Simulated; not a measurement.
Task: Charge is removed step by step from the 6s down level of No3+, starting from [Xe] 4f14 5d10 5f13 6s(up 1, down 1) 6p6. Calculated with a radial shooting solver on a logarithmic mesh with Libxc functionals: scalar-relativistic Kohn-Sham, r2SCAN, spin-polarised, spherical densities, finite nucleus; open shells are filled with parallel spins first (spin-orbit coupling, left out, can overturn this in heavy ions); meta-GGA in the generalised Kohn-Sham scheme; Fermi nuclear charge, rms radius 5.9 fm (estimated from 0.836 A^(1/3) + 0.57 fm). At the starting occupation the eigenvalue is -95.128 eV. Estimate the energy to remove one whole electron from this level, the eigenvalue at the end, and how far E(n) bends from a straight line.

Result: Delta-SCF 102.44 eV; final eigenvalue -110.07 eV; the deviation from the straight line is -1.867 eV at 0.5 electron removed, the largest on the grid computed. Slater's transition state (half an electron removed) gives 102.55 eV. Integrating minus the eigenvalue over the occupation (Janak's theorem) gives 102.57 eV. In this scalar-relativistic scheme the density is built from large components alone, so the theorem holds only approximately. The mean slope of the eigenvalue, de/dn, is 14.9 eV per electron.

Run times: 9 timed runs behind this needed 0.3 to 0.31 s of wall time each (median 0.3 s), on one thread (processor not recorded).
